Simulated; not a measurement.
Values are calculated unless marked as measured or tabulated.
Bh5+, 102 electrons, occupied as [Rn] 5f14 6d2.

Level of theory: non-relativistic Kohn-Sham, PBE, spin-polarised, spherical densities, point nucleus; open shells are filled with parallel spins first (spin-orbit coupling, left out, can overturn this in heavy ions); relativity is left out, which matters for an element this heavy (a radial shooting solver on a logarithmic mesh with Libxc functionals).

Energy parts (hartree):
| part | energy |
|---|---|
| total | -36734.3409 |
| kinetic | 36728.1486 |
| electron-nucleus | -86926.5488 |
| Hartree | 14020.3841 |
| exchange-correlation | -556.3247 |

Orbitals (lengths in bohr, moments of r in powers of bohr; <r^-3> diverges for s and p1/2; r(max) is where P^2 peaks; r(90%) holds 90 % of the orbital's charge):
1s down: occ. 1; eigenvalue (hartree) -5053.968; r(90%) 0.0251; <r^2> 0.0002662; r(max) 0.009379
1s up: occ. 1; eigenvalue (hartree) -5053.968; r(90%) 0.0251; <r^2> 0.0002662; r(max) 0.009379
2s up: occ. 1; eigenvalue (hartree) -905.5468; r(90%) 0.0899; <r^2> 0.004041; r(max) 0.05054
2s down: occ. 1; eigenvalue (hartree) -905.5436; r(90%) 0.0899; <r^2> 0.004041; r(max) 0.05054
2p up: occ. 3; eigenvalue (hartree) -880.6109; r(90%) 0.0796; <r^2> 0.002955; <r^-3> 45090; r(max) 0.03904
2p down: occ. 3; eigenvalue (hartree) -880.6084; r(90%) 0.0796; <r^2> 0.002955; <r^-3> 45090; r(max) 0.03904
3s up: occ. 1; eigenvalue (hartree) -241.3892; r(90%) 0.210; <r^2> 0.02380; r(max) 0.1353
3s down: occ. 1; eigenvalue (hartree) -241.3881; r(90%) 0.210; <r^2> 0.02380; r(max) 0.1353
3p up: occ. 3; eigenvalue (hartree) -228.7714; r(90%) 0.203; <r^2> 0.02155; <r^-3> 10540; r(max) 0.1264
3p down: occ. 3; eigenvalue (hartree) -228.7703; r(90%) 0.203; <r^2> 0.02155; <r^-3> 10540; r(max) 0.1264
3d up: occ. 5; eigenvalue (hartree) -205.1859; r(90%) 0.181; <r^2> 0.01607; <r^-3> 1951; r(max) 0.09787
3d down: occ. 5; eigenvalue (hartree) -205.1840; r(90%) 0.181; <r^2> 0.01607; <r^-3> 1951; r(max) 0.09787
4s up: occ. 1; eigenvalue (hartree) -67.48122; r(90%) 0.426; <r^2> 0.1014; r(max) 0.2894
4s down: occ. 1; eigenvalue (hartree) -67.47947; r(90%) 0.426; <r^2> 0.1014; r(max) 0.2894
4p up: occ. 3; eigenvalue (hartree) -61.34272; r(90%) 0.427; <r^2> 0.1003; <r^-3> 2930; r(max) 0.2850
4p down: occ. 3; eigenvalue (hartree) -61.34079; r(90%) 0.427; <r^2> 0.1003; <r^-3> 2930; r(max) 0.2850
4d up: occ. 5; eigenvalue (hartree) -49.81500; r(90%) 0.424; <r^2> 0.09595; <r^-3> 508.2; r(max) 0.2709
4d down: occ. 5; eigenvalue (hartree) -49.81259; r(90%) 0.424; <r^2> 0.09595; <r^-3> 508.2; r(max) 0.2709
4f up: occ. 7; eigenvalue (hartree) -33.60343; r(90%) 0.408; <r^2> 0.08306; <r^-3> 141.7; r(max) 0.2234
4f down: occ. 7; eigenvalue (hartree) -33.60115; r(90%) 0.408; <r^2> 0.08306; <r^-3> 141.7; r(max) 0.2234
5s up: occ. 1; eigenvalue (hartree) -17.12736; r(90%) 0.836; <r^2> 0.3955; r(max) 0.5722
5s down: occ. 1; eigenvalue (hartree) -17.12305; r(90%) 0.836; <r^2> 0.3955; r(max) 0.5723
5p up: occ. 3; eigenvalue (hartree) -14.51331; r(90%) 0.866; <r^2> 0.4197; <r^-3> 791.7; r(max) 0.5827
5p down: occ. 3; eigenvalue (hartree) -14.50905; r(90%) 0.865; <r^2> 0.4196; <r^-3> 791.5; r(max) 0.5828
5d up: occ. 5; eigenvalue (hartree) -9.80054; r(90%) 0.942; <r^2> 0.4839; <r^-3> 120.6; r(max) 0.6061
5d down: occ. 5; eigenvalue (hartree) -9.79586; r(90%) 0.942; <r^2> 0.4835; <r^-3> 120.6; r(max) 0.6062
6s up: occ. 1; eigenvalue (hartree) -4.18459; r(90%) 1.80; <r^2> 1.815; r(max) 1.186
6s down: occ. 1; eigenvalue (hartree) -4.13880; r(90%) 1.79; <r^2> 1.801; r(max) 1.182
5f up: occ. 7; eigenvalue (hartree) -3.93324; r(90%) 1.19; <r^2> 0.7191; <r^-3> 23.28; r(max) 0.6638
5f down: occ. 7; eigenvalue (hartree) -3.92330; r(90%) 1.19; <r^2> 0.7138; <r^-3> 23.38; r(max) 0.6636
6p up: occ. 3; eigenvalue (hartree) -3.36999; r(90%) 1.97; <r^2> 2.146; <r^-3> 141.5; r(max) 1.269
6p down: occ. 3; eigenvalue (hartree) -3.31760; r(90%) 1.96; <r^2> 2.132; <r^-3> 144.0; r(max) 1.264
6d up: occ. 2; eigenvalue (hartree) -2.09722; r(90%) 2.48; <r^2> 3.305; <r^-3> 15.22; r(max) 1.517
6d down: occ. 0; eigenvalue (hartree) -2.03677; r(90%) 2.49; <r^2> 3.315; <r^-3> 15.34; r(max) 1.511

The highest occupied level is 6d up at -57.068 eV. The spin density at the nucleus is -2.655 e/bohr^3 (1s -0.020, 2s -0.074, 3s -0.099, 4s 0.003, 5s 0.245, 6s -2.710). Spin moment in Bohr magnetons: 2. For comparison, the ionisation energy in NIST's Atomic Spectra Database is 62.1 eV (semi-empirical). In exact Kohn-Sham theory the highest level is minus the ionisation energy, but local and semilocal functionals leave it too shallow, through self-interaction and a potential that decays too fast; potentials with the right tail come closer.

Run time: the run behind this took 0.23 s of wall time on one thread (processor not recorded).
